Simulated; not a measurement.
Reactions of `[F][Ga]([F])[CH2][SeH]`.

Gas-phase electronic energies from the program, PBE0-D4/def2-TZVP geometries. CCSD(T)/CBS is the MP2 limit (def2-TZVPP, def2-QZVPP) plus CCSD(T) − MP2 in def2-TZVPP, frozen cores. This one scheme is used for every species, atoms too. For atomizations the MP2-based limit and the directly extrapolated one differ by several kJ/mol either way, and by 10 to 25 for some Ge, Se and Sn compounds, so smaller differences from it don't rank the levels. DFT in def2-TZVPP. No spin–orbit coupling; open shells (•) take unrestricted orbitals. Spin–orbit coupling would lower the free atoms: a little for C, F; clearly for Ga, Se. Bonds to Ga, Se are less sure, by a few kJ/mol each and by 10 to 20 or more in all where they break to atoms, as the def2 sets lack core-valence functions. Scalar relativity is left out up to krypton. Each species was taken in one conformer, which may not be the lowest.

```json
{"reaction": "`[F][Ga]([F])[CH2][SeH]` + `B[SiH2][SiH3]` → `[SiH3][SiH2]B[SeH]` + `[CH3][Ga]([F])[F]`", "ωB97M-V (kcal/mol)": "-38.6", "CCSD/CBS(def2) (kcal/mol)": "-38.7", "CCSD(T)/CBS(def2) (kcal/mol)": "-39.2"}
{"reaction": "`[F][Ga]([F])[CH2][SeH]` + CH₃OH → `C[O][Ga]([F])[F]` + `C[SeH]`", "ωB97M-V (kcal/mol)": "-9.0", "CCSD/CBS(def2) (kcal/mol)": "-8.9", "CCSD(T)/CBS(def2) (kcal/mol)": "-8.5"}
{"reaction": "`[F][Ga]([F])[CH2][SeH]` + H–F → `[F][Ga]([F])[F]` + `C[SeH]`", "ωB97M-V (kcal/mol)": "-14.4", "CCSD/CBS(def2) (kcal/mol)": "-12.6", "CCSD(T)/CBS(def2) (kcal/mol)": "-11.7"}
{"reaction": "`[F][Ga]([F])[CH2][SeH]` → C• + 2 F• + Ga• + 3 H• + Se•", "ωB97M-V (kcal/mol)": "635.5", "CCSD/CBS(def2) (kcal/mol)": "631.7", "CCSD(T)/CBS(def2) (kcal/mol)": "644.1"}
{"reaction": "`[F][Ga]([F])[CH2][SeH]` + CH₃NH₂ → `C[NH][Ga]([F])[F]` + `C[SeH]`", "ωB97M-V (kcal/mol)": "-8.4", "CCSD/CBS(def2) (kcal/mol)": "-9.1", "CCSD(T)/CBS(def2) (kcal/mol)": "-8.5"}
{"reaction": "`[F][Ga]([F])[CH2][SeH]` + H₂ → `[F][GaH][F]` + `C[SeH]`", "ωB97M-V (kcal/mol)": "-6.6", "CCSD/CBS(def2) (kcal/mol)": "-5.8", "CCSD(T)/CBS(def2) (kcal/mol)": "-4.3"}
{"reaction": "`[F][Ga]([F])[CH2][SeH]` + `C=C(C)CO` → `C=C([SeH])CO` + `C[CH2][Ga]([F])[F]`", "ωB97M-V (kcal/mol)": "2.6", "CCSD/CBS(def2) (kcal/mol)": "2.3", "CCSD(T)/CBS(def2) (kcal/mol)": "2.3"}
{"reaction": "`[F][Ga]([F])[CH2][SeH]` + H₂O → `[OH][Ga]([F])[F]` + `C[SeH]`", "ωB97M-V (kcal/mol)": "-10.5", "CCSD/CBS(def2) (kcal/mol)": "-9.5", "CCSD(T)/CBS(def2) (kcal/mol)": "-8.9"}
{"reaction": "`[F][Ga]([F])[CH2][SeH]` → `C[Se][Ga]([F])[F]`", "ωB97M-V (kcal/mol)": "-23.4", "CCSD/CBS(def2) (kcal/mol)": "-23.3", "CCSD(T)/CBS(def2) (kcal/mol)": "-23.1"}
```

Largest T1 diagnostic: 0.015, for `[F][GaH][F]`.

Wall-clock times of runs on species here (2 to 13 atoms): CCSD(T)/def2-QZVPP single point (5 runs), 0.15 to 87 s each; PBE0-D4/def2-TZVPP single point (19 runs), 0.05 to 7 s each; wB97M-V/def2-TZVPP single point (19 runs), 0.15 to 22 s each; PBE0-D4/def2-TZVP relaxation (19 runs), 0.15 s to 2 min each; CCSD(T)/def2-TZVPP single point (19 runs), 0.1 s to 5.3 min each; PBE0-D4/def2-TZVP vibrational analysis (18 runs), 0.15 s to 5.2 min each. They ran on 2 to 4 threads of Arm Neoverse V1 or Arm Neoverse V2 (where recorded). Some hosts were shared, and the program was a development build.
